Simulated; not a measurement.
All numbers were calculated with an electronic-structure code.

Basis-set series for `C=[C]([AlH2])[SiH2]O`. The species carries charge 0 and has multiplicity 1. The structure was optimised at the PBE0-D4/def2-TZVP level. It is one conformer, not always the lowest.

| functional | basis | functions | energy (Eh) | HOMO (eV) | LUMO (eV) |
| --- | --- | --- | --- | --- | --- |
| PBE0-D4 | def2-SVP | 113 | -686.87074 | -7.57 | -1.66 |
| PBE0-D4 | def2-TZVPP | 275 | -687.24481 | -7.60 | -1.73 |
| ωB97M-V | def2-SVP | 113 | -687.17150 | -9.70 | 0.16 |
| ωB97M-V | def2-TZVPP | 275 | -687.55315 | -9.76 | 0.02 |

Problem. Give the rows for def2-QZVPP. (Best estimate.)

Solution. The calculation gave: 
```
functional       basis  functions  energy (Eh)  HOMO (eV)  LUMO (eV)
   PBE0-D4  def2-QZVPP        521   -687.27145      -7.61      -1.75
   ωB97M-V  def2-QZVPP        521   -687.57832      -9.77      -0.09
```

Positive LUMOs are unbound and depend on the basis.

Wall times of runs on this molecule (12 atoms): PBE0-D4/def2-SVP single point, 1.1 s; PBE0-D4/def2-QZVPP single point, 10 s; wB97M-V/def2-TZVPP single point, 13 s; PBE0-D4/def2-TZVP vibrational analysis, 2.9 min. They ran on 4 threads (processor not recorded). The program was a development build.
